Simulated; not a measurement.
He+, 1 electrons, occupied as 1s1 (the NIST ground configuration). Method: scalar-relativistic Kohn-Sham, r2SCAN, spin-polarised, spherical densities, finite nucleus; open shells are filled with parallel spins first; meta-GGA in the generalised Kohn-Sham scheme; Gaussian nuclear charge, rms radius 1.6755 fm; computed with a radial shooting solver on a logarithmic mesh with Libxc functionals.

Radial electron density D(r) = 4 pi r^2 rho(r):

r (bohr),D(r) (e/bohr)
0.05355,0.07495
0.06234,0.09804
0.07258,0.1275
0.08449,0.1647
0.09836,0.2111
0.1145,0.2680
0.1322,0.3327
0.154,0.4131
0.1792,0.5054
0.2086,0.6081
0.2429,0.7174
0.2828,0.8274
0.3292,0.9294
0.3832,1.013
0.4461,1.065
0.5194,1.074
0.6046,1.034
0.7039,0.9409
0.8195,0.8036
0.954,0.6372
1.111,0.4637
1.293,0.3054
1.505,0.1792
1.752,0.09196
2.04,0.04044
2.375,0.01488
2.765,0.004463

D(r) has 1 maximum, at r = 0.495 bohr.

Time and hardware: the run behind this took 0.04 s on one thread (processor not recorded).
